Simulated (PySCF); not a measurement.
Checking a proposed structure

A compound C$_{7}$H$_{9}$Cl gives the data below (simulated from a calculation) and was assigned the structure `CC1=CC(Cl)=CCC1`.

¹³C{¹H} NMR (computed): δ 162.5 (C), 146.0 (C), 136.5 (CH), 133.1 (CH), 44.3 (CH2), 29.6 (CH2), 19.8 (CH3).

¹H NMR (400 MHz, computed): δ 6.25 (t, 1H), 6.24 (s, 1H), 3.03 (m, 2H), 2.49 (q, 2H), 1.14 (t, 3H).

No solvent model, equivalent nuclei averaged, no relativistic terms, a single conformation. Shieldings: GIAO PBE0/pcSseg-1; structure optimised with GFN2-xTB; PySCF.

References, each an isolated molecule treated in the same way: TMS for ¹H (31.72 ppm) and ¹³C (186.93 ppm).

(1) Compare with the shifts computed for the proposed structure, pairing carbons in order of shift.

(2) Which isomer fits?

## Answers

(1) Atom-mapped SMILES (the numbers label the heavy atoms): `[CH3:1][C:2]1=[CH:3][C:4]([Cl:5])=[CH:6][CH2:7][CH2:8]1`; H(Xn) means a hydrogen on atom n.

```csv
atom,computed for proposal,given list,difference
C2,147.1,162.5,-15.4
C4,142.0,146.0,-4.0
C3,129.3,136.5,-7.2
C6,125.5,133.1,-7.6
C8,30.6,44.3,-13.7
C7,27.9,29.6,-1.7
C1,26.3,19.8,+6.5
```

The rms difference is 9.2 ppm and the largest -15.4 ppm at C2 (fully substituted alkene carbon). The proposal doesn't fit.

(2) `C1=C(CC)CC=C1Cl`.

Carbon types of the structure: 2 × C, 2 × CH, 2 × CH2, 1 × CH3, which accounts for all hydrogens. δC 162.5, 146.0: fully substituted alkene carbon; the olefinic region. δC 136.5, 133.1: alkene CH; as expected for a trigonal carbon in a double bond. δC 19.8: methyl carbon; aliphatic region, no heteroatom directly attached. δH 6.25, 6.24: hydrogen on an alkene CH; a vinylic proton, deshielded by the sp2 carbon and the C=C anisotropy.

Other isomers checked: ClCC1=CC=CCC1 (rms 10.4 ppm); Cl[C@@]12C=C[C@@H](CC1)C2 (rms 35.8 ppm).

This is the structure that produced the data.

Carbons that carry Cl, above all several Cl atoms, come out too deshielded, partly because spin–orbit coupling is missing. Shifts are as computed. Against solution values, carbons near 30 ppm lie about +3 ppm off and those near 130 ppm about +5 ppm; carbons on Cl a further +6 ppm. Of 1211 compounds with measured shifts, 218 miss one by over three times the rms of a fit or turn the order of signals round; such compounds aren't used in these exercises. Multiplicities follow the n + 1 count of equivalent neighbours, as no J values were calculated; m marks all less simple cases, F and P coupling included.

Run times: 4 timed runs behind this (PBE0/pcSseg-1 NMR shielding; inputs of 17 atoms) took 26 s to 2.8 min of wall time each, on one thread of Arm Neoverse N1 or Intel Xeon at 2.5 GHz (where recorded). Some hosts were shared with other jobs, which can slow a run.
